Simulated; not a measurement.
All-electron atom: the erbium ion Er+ in [Xe] 4f12 7s1 (not the ground configuration). Calculated with a radial shooting solver on a logarithmic mesh with Libxc functionals: Dirac Kohn-Sham, PBE, spin-unpolarised, spherical densities, point nucleus; open shells fill j = l - 1/2 first.

Normalised radial functions P(r) = r R(r) (large component), r in bohr:

r,4f5/2,6s1/2,6p1/2
0.003817,0.0000,0.0432,0.0058
0.006268,0.0000,0.0538,0.0112
0.01021,0.0001,0.0562,0.0213
0.01677,0.0003,0.0372,0.0386
0.02754,0.0019,-0.0148,0.0604
0.04486,0.0097,-0.0781,0.0675
0.07366,0.0449,-0.0689,0.0211
0.12,0.1667,0.0672,-0.0743
0.1971,0.4745,0.1086,-0.0710
0.321,0.9135,-0.1314,0.1050
0.5271,1.1237,-0.0872,0.0810
0.8657,0.8682,0.2889,-0.2086
1.41,0.4683,0.0765,-0.1613
2.316,0.1786,-0.5152,0.2915
3.772,0.0448,-0.5490,0.5355
6.195,0.0051,-0.1792,0.3244
10.09,0.0002,-0.0140,0.0580
16.57,0.0000,-0.0001,0.0012

4f5/2: eigenvalue -13.779 eV, 0 radial nodes, <r> = 0.812 bohr, 90 % of the charge inside 1.42 bohr. 6s1/2 (empty): eigenvalue -11.108 eV, 5 radial nodes at r = 0.0246, 0.0975, 0.253, 0.589, 1.50 bohr, <r> = 3.44 bohr, 90 % of the charge inside 5.03 bohr. 6p1/2 (empty): eigenvalue -7.392 eV, 4 radial nodes at r = 0.0827, 0.245, 0.609, 1.72 bohr, <r> = 4.40 bohr, 90 % of the charge inside 6.56 bohr.

The calculation behind this took 0.32 s of wall time on one thread (processor not recorded).
